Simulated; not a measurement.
Question: The mean radii <r> (bohr) of the occupied orbitals of an atom or ion are listed with their occupations. All-electron calculation, Dirac Kohn-Sham, PBEsol, spin-unpolarised, spherical densities, point nucleus. Program: a radial shooting solver on a logarithmic mesh with Libxc functionals.

| orbital | occ. | <r> |
|---|---|---|
| 1s1/2 | 2 | 0.01409 |
| 2s1/2 | 2 | 0.05843 |
| 2p1/2 | 2 | 0.04746 |
| 2p3/2 | 4 | 0.05742 |
| 3s1/2 | 2 | 0.1521 |
| 3p1/2 | 2 | 0.1430 |
| 3p3/2 | 4 | 0.1610 |
| 3d3/2 | 4 | 0.1390 |
| 3d5/2 | 6 | 0.1444 |
| 4s1/2 | 2 | 0.3315 |
| 4p1/2 | 2 | 0.3304 |
| 4p3/2 | 4 | 0.3665 |
| 4d3/2 | 4 | 0.3644 |
| 4d5/2 | 6 | 0.3754 |
| 4f5/2 | 6 | 0.3677 |
| 4f7/2 | 8 | 0.3732 |
| 5s1/2 | 2 | 0.6982 |
| 5p1/2 | 2 | 0.7291 |
| 5p3/2 | 4 | 0.8089 |
| 5d3/2 | 4 | 0.9170 |
| 5d5/2 | 6 | 0.9460 |
| 6s1/2 | 2 | 1.553 |
| 6p1/2 | 2 | 1.740 |
| 6p3/2 | 4 | 1.964 |
| 6d3/2 | 0.4 | 2.802 |
| 5f5/2 | 0.428571 | 1.635 |
| 6d5/2 | 0.6 | 2.904 |
| 5f7/2 | 0.571429 | 1.682 |

Name the element and its charge. Open shells, if any, are shared by 2j + 1.

Answer: Z = 90, thorium, charge +2: Th2+ in [Rn] 5f1 6d1. The 1s radius gives Z: for a bare nucleus <r> = (2 gamma + 1)/(2Z) with gamma = sqrt(1 - (Z/c)^2), 0.01393 bohr for Z = 90, and screening makes it slightly larger (0.01409 here). The occupations add up to 88, and the charge is Z minus that.

The run behind this needed 0.2 s of wall time on one thread (processor not recorded).
